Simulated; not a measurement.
Reaction (formal exchange of groups at the Si–Si bond): `F[Si]([SiH3])(Cl)Br` + CH₄ → `C[Si](F)(Cl)Br` + SiH₄

Isolated molecules relaxed with PBE0-D4/def2-TZVP; ΔE leaves out vibrations. CBS: MP2 limit from def2 TZ/QZ plus the TZ coupled-cluster correction, frozen cores. This one scheme is used for every species. DFT in def2-TZVPP. For Br outer-core shells are correlated without core-valence functions, which leaves a few kJ/mol of doubt a bond. Scalar relativity is left out up to krypton.

`F[Si]([SiH3])(Cl)Br`:

Cartesian coordinates in Å:
```
F -1.753 0.543 -1.324
Si -0.323 0.784 -0.672
Si 0.246 -0.947 0.783
Cl -0.408 2.572 0.304
Br 1.130 0.931 -2.325
H -0.758 -1.019 1.874
H 1.589 -0.644 1.338
H 0.277 -2.221 0.022
```

CH₄:

Cartesian coordinates in Å:
```
C 0.000 0.000 0.000
H 0.447 -0.514 -0.851
H -0.866 0.571 -0.334
H 0.732 0.676 0.441
H -0.313 -0.732 0.744
```

`C[Si](F)(Cl)Br`:

Cartesian coordinates in Å:
```
C 0.657 0.381 -0.714
Si -0.499 -0.373 0.499
F -1.135 -1.697 -0.102
Cl 0.461 -0.897 2.215
Br -2.162 0.984 0.986
H 1.461 -0.321 -0.946
H 0.124 0.629 -1.634
H 1.094 1.293 -0.304
```

SiH₄:

Cartesian coordinates in Å:
```
Si 0.000 0.000 0.000
H -0.770 -0.052 1.268
H -0.913 0.344 -1.119
H 0.621 -1.324 -0.257
H 1.062 1.032 0.108
```

| level | ΔE (kcal/mol) | difference from CCSD(T)/CBS |
| --- | --- | --- |
| revPBE-D4 | 0.0 | 2.9 |
| BLYP-D4 | -0.7 | 2.2 |
| B97M-V | -2.2 | 0.7 |
| PBE0-D4 | -0.9 | 2.0 |
| CAM-B3LYP-D4 | -3.2 | -0.3 |
| PBE-QIDH | -3.0 | -0.1 |
| PBE | 0.2 | 3.1 |
| revPBE | 0.6 | 3.5 |
| BHLYP | -3.7 | -0.8 |
| MP2/def2-TZVPP | -4.5 | -1.6 |
| CCSD(T)/CBS | -2.9 | 0 |

Q: What do rigid-rotor, harmonic-oscillator terms from PBE0-D4/def2-TZVP frequencies (298.15 K, 1 bar) make of the CCSD(T)/CBS value? (Best estimate.)

A: The calculation gave: ΔZPE = -1.1 kcal/mol, ΔH = -4.5 kcal/mol, ΔS = -8 J/(mol·K), ΔG = -4.0 kcal/mol.

Largest T1 diagnostic among the species: 0.011.

From BLYP to BHLYP (50 % exact exchange), in def2-TZVPP and without D4, ΔE moves by −2.7 kcal/mol. Leaving LDA and LC-ωPBE aside and taking each functional with its dispersion term where it has one, the values, not all of them listed here, spread over 4.7 kcal/mol, from ωB97M-V to PBE-D4. LDA lies −1.5 kcal/mol from PBE without D4.

CCSD(T)/CBS has its own doubt, a few kJ/mol and more with outer-core shells, so smaller differences from it don't rank the levels.

Wall times of runs on species here (5 to 8 atoms): BLYP-D4/def2-TZVPP single point (4 runs), 0.25 to 2.2 s each; revPBE-D4/def2-TZVPP single point (4 runs), 0.25 to 2.3 s each; CAM-B3LYP-D4/def2-TZVPP single point (4 runs), 0.35 to 4.4 s each; B97M-V/def2-TZVPP single point (4 runs), 1 to 11 s each; PBE0-D4/def2-TZVP relaxation (4 runs), 0.85 to 30 s each; PBE0-D4/def2-TZVP vibrational analysis (4 runs), 1.7 s to 2.5 min each. They ran on 2 to 4 threads of Intel Xeon 6975P-C (where recorded). Some hosts were shared with other jobs. The program was a development build.
